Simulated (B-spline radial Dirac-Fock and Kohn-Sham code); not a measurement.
# Ionisation of each subshell: Es⁸⁶⁺

System: Es⁸⁶⁺, [Ne] 3s2 3p1; nuclear rms radius 5.8505 fm (A = 252).

The computed values come from an atomic code on a B-spline grid: Dirac-Fock (average of configuration) total-energy differences with a finite nucleus, the Breit interaction including its frequency dependence, and self-energy and vacuum-polarisation corrections. Electron correlation is not included. Energies are counted from the vacuum level.

All terms are in eV, carry their sign (relaxation lowers the binding energy) and add up to the binding energy; ⟨r⟩ is the mean radius of the orbital in the initial state.

```tsv
subshell	−ε (Koopmans)	relaxation	Gaunt	retardation	self-energy	vacuum polarisation	binding energy	⟨r⟩ (bohr)
1s	148447.0	-35.57	-661.29	58.38	-465.14	130.01	147473.4	0.012
2s	35509.9	-5.61	-81.34	5.93	-82.54	22.46	35368.8	0.050
2p1/2	34692.5	-8.98	-136.77	9.93	-11.42	3.59	34548.9	0.040
2p3/2	28995.9	-5.33	-79.16	19.80	-8.65	-0.51	28922.0	0.051
3s	14316.9	-0.47	-21.83	2.43	-22.39	6.11	14280.7	0.123
3p	13021.8	-0.45	-25.32	5.39	-3.47	0.30	12998.2	0.130
```

For the deepest level, K (1s), the Breit terms make up -0.409 % of the binding energy, QED -0.227 % and orbital relaxation -0.024 %.

Spin-orbit splittings: 2p 5626.9 eV.

Going to the tabulated ground configuration of the next ion removes an electron from M2,3 (3p), computed at 12998.2 eV. NIST lists 14030 ± 240 eV as the ionisation energy of this species (theoretical), +1031.77 eV from the computed value. Where a p, d or f shell is open in either ion the computed value averages over both j values and all terms, while the table refers to the lowest levels; that difference holds spin-orbit splitting (largest in heavy or highly charged ions), term energies where several electrons share open shells, and correlation, and it can reach 10 % or more.
